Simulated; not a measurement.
A nudged elastic band was laid between two geometries of CH5N + H4Sn (12 atoms, charge 0, multiplicity 1).

Computed with RKS B3LYP-D4/def2-SVP.

```yaml
movable_images: 5
climbing_image: yes
spring: 5.0 eV/Å²
optimiser: quadratic models (default)
start_path: through a guess of the saddle point
force_threshold: 0.05 eV/Å
iteration_limit: 60
end_points: relaxed
```

Image 0:

```xyz
12
Properties=species:S:1:pos:R:3
Sn -1.647 1.244 -0.625
H -0.165 2.066 -0.354
H -1.357 -0.181 -1.537
H -2.361 0.830 0.881
H -2.716 2.270 -1.494
H 0.547 0.017 1.549
N 0.672 -0.932 1.197
C 1.607 -0.982 0.084
H -0.247 -1.287 0.940
H 1.339 -0.379 -0.810
H 1.729 -2.026 -0.251
H 2.601 -0.641 0.421
```

Image 6:

```xyz
12
Properties=species:S:1:pos:R:3
Sn -1.701 0.142 -0.693
H 1.342 1.921 2.350
H -2.287 -1.243 -1.552
H -2.837 0.638 0.493
H -1.318 1.392 -1.807
H 0.986 1.476 1.839
N 0.048 -0.245 0.331
C 1.214 -0.739 -0.386
H -0.117 -0.777 1.185
H 1.433 -0.083 -1.246
H 1.129 -1.774 -0.780
H 2.107 -0.709 0.265
```

(1) What changes between the two ends?

(2) Give the energies along the band, and the barrier.

(3) What is the geometry of the highest image?

Answers

(1) Bonds broken: Sn1–H2, H6–N7. Bonds formed: Sn1–N7, H2–H6. CH5N + H4Sn becomes CH7NSn + H2.

(2) It converged. The highest image is number 3 of 0 to 6, 163.4 kJ/mol above the first end and 120.8 kJ/mol above the last; the last end lies 42.6 kJ/mol above the first. Neighbouring images differ by up to 1.4 eV, so the band resolves the path poorly. A vibrational analysis at the climbing image gives one clearly imaginary mode, 1459i cm⁻¹: a first-order saddle point. The orbitals stay closed-shell, which can raise the energy where a bond breaks towards radicals; this wasn't checked here.

| image | path coordinate (Å) | energy (kJ/mol) | Sn1–H2 (Å) | H6–N7 (Å) | Sn1–N7 (Å) |
| --- | --- | --- | --- | --- | --- |
| 0 | 0.00 | 0.0 | 1.72 | 1.02 | 3.66 |
| 1 | 1.42 | 4.9 | 1.72 | 1.02 | 3.71 |
| 2 | 2.84 | 26.4 | 1.75 | 1.02 | 2.78 |
| 3 | 4.25 | 163.4 | 2.28 | 1.26 | 2.23 |
| 4 | 5.38 | 53.7 | 3.13 | 2.11 | 2.07 |
| 5 | 6.51 | 43.3 | 4.09 | 2.47 | 2.06 |
| 6 | 7.65 | 42.6 | 4.66 | 2.47 | 2.06 |

(3) 
```xyz
12
Properties=species:S:1:pos:R:3:forces:R:3
Sn -1.471 0.554 -0.368 0.01 0.00 -0.02
H -0.213 1.839 1.040 -0.03 -0.02 0.02
H -1.833 -0.918 -1.241 0.00 0.01 0.00
H -2.800 0.833 0.678 0.01 0.01 0.01
H -1.111 1.740 -1.549 0.00 -0.01 0.00
H 0.308 0.880 1.019 0.04 0.02 -0.04
N 0.343 -0.309 0.601 -0.03 -0.01 0.04
C 1.445 -0.821 -0.214 0.00 0.02 0.00
H 0.092 -0.963 1.349 0.01 -0.02 -0.01
H 1.790 -0.025 -0.894 0.00 0.00 0.00
H 1.149 -1.688 -0.832 -0.01 0.01 0.01
H 2.301 -1.123 0.411 0.00 0.00 0.00
```

Run time: 5.6 min on 2 threads of Arm Neoverse V1 (shared host), peak memory 0.22 GiB.
